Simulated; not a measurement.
`FC[C@@]1(F)O[C@H]1F`, charge 0, multiplicity 1.

Task: Give a relaxed structure at PBE0-D4/def2-TZVP. (An estimate is asked.)

Result: Computed: 
Z-matrix (Å, degrees):
```
C
C 1 1.496
F 1 1.372 2 109.8
H 1 1.091 2 109.5 3 120.1
H 1 1.094 2 109.2 3 -119.3
O 2 1.400 1 116.2 3 -164.7
F 2 1.346 1 112.7 3 60.6
C 2 1.450 1 124.7 3 -96.0
F 8 1.343 2 120.4 1 0.8
H 8 1.086 2 122.7 1 154.3
```
This is one stationary point; other conformers may exist.

Wall-clock time of a run on this molecule: PBE0-D4/def2-TZVP vibrational analysis, 6.1 min. It ran on 4 threads of Intel Xeon at 2.5 GHz. Shared host; development build.
